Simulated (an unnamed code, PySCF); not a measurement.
bifluoride (F2H), SMILES F.[F-] (of its parts, which are bonded in the computed structure), charge -1, multiplicity 1.

Coordinates come from a PBE-D3(BJ)/def2-TZVPD optimisation.

Estimates of the vertical detachment energy (IE) of the anion in eV. Rows of orbital energies are one-electron estimates, which approximate functionals can put far too low.

| level | IE |
|---|---|
| −ε(HOMO), −ε(LUMO), M06-2X/def2-TZVPD (PySCF) | 4.88 |
| −ε(HOMO), −ε(LUMO), B3LYP/def2-TZVPD (PySCF) | 2.74 |
| −ε(HOMO), −ε(LUMO), PBE/def2-TZVPD (PySCF) | 1.03 |
| EOM-CCSD/aug-cc-pVDZ (PySCF) | (withheld) |
| ΔSCF, PBE0/def2-TZVPD (unnamed code), final states of multiplicity 2 | 5.86 |
| ΔSCF, PBE/def2-TZVPD (unnamed code), final states of multiplicity 2 | 5.43 |

Fill in the missing entries. (An estimate is asked for; the answer gives what the named calculation found.)


- EOM-CCSD/aug-cc-pVDZ (PySCF), IE: 6.06

What vertical singlet–triplet gap does ΔSCF give with PBE0/def2-TZVPD (unnamed code) and with PBE/def2-TZVPD (unnamed code)? (The exact figures need the calculation; the answer reports its results.)

7.92 and 7.40 eV (triplet above singlet where positive).
